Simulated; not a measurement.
Results of a calculation; reference values are marked as such.
All-electron atom: F in [He] 2s1 2p6 (not the ground configuration). Code: a radial shooting solver on a logarithmic mesh with Libxc functionals. Model: non-relativistic Kohn-Sham, SOGGA, spin-polarised, spherical densities, point nucleus; open shells are filled with parallel spins first.

Radial electron density D(r) = 4 pi r^2 rho(r):

r (bohr)  D(r) (e/bohr)  spin D(r)
0.01174          0.6115     0.0170
0.01302          0.7357     0.0205
0.01445          0.8829     0.0246
0.01604           1.056     0.0294
0.01794           1.277     0.0355
0.0199            1.518     0.0421
0.02208           1.798     0.0498
0.0245            2.119     0.0586
0.02741           2.517     0.0694
0.03041           2.937     0.0807
0.03374           3.407     0.0932
0.03744           3.926      0.107
0.04188           4.539      0.123
0.04647           5.150      0.138
0.05156           5.792      0.154
0.05721           6.452      0.169
0.06348           7.111      0.184
0.07101           7.793      0.197
0.07879           8.371      0.206
0.08743           8.864      0.210
0.09701           9.241      0.209
0.1085            9.484      0.201
0.1204            9.530      0.186
0.1336            9.390      0.164
0.1482            9.061      0.136
0.1658            8.514      0.102
0.184             7.862     0.0692
0.2041            7.125     0.0418
0.2265            6.368     0.0253
0.2534            5.609     0.0280
0.2811            5.030     0.0567
0.3119            4.626      0.116
0.3461            4.427      0.210
0.3871            4.445      0.348
0.4296            4.645      0.504
0.4767            4.967      0.675
0.5289            5.335      0.844
0.5869            5.672      0.993
0.6564            5.920       1.11
0.7284            5.985       1.16
0.8082            5.863       1.15
0.8968            5.553       1.07
1.003             5.035      0.939
1.113             4.427      0.778
1.235             3.752      0.605
1.37              3.063      0.437
1.533             2.356      0.279
1.701             1.772      0.164
1.887             1.278     0.0820
2.094            0.8825     0.0294
2.342            0.5632  -0.000854
2.599            0.3534    -0.0123
2.884            0.2109    -0.0145
3.2              0.1192    -0.0123
3.579           0.06013   -0.00855
3.971           0.02956   -0.00530
4.406           0.01341   -0.00291

D(r) has 2 maxima, at r = 0.118, 0.717 bohr, and minima at 0.363 bohr, inside which lie 2.26 electrons.

The calculation behind this needed 0.07 s (wall time) on one thread of Arm Neoverse V2. The host was shared, so the time is rough.
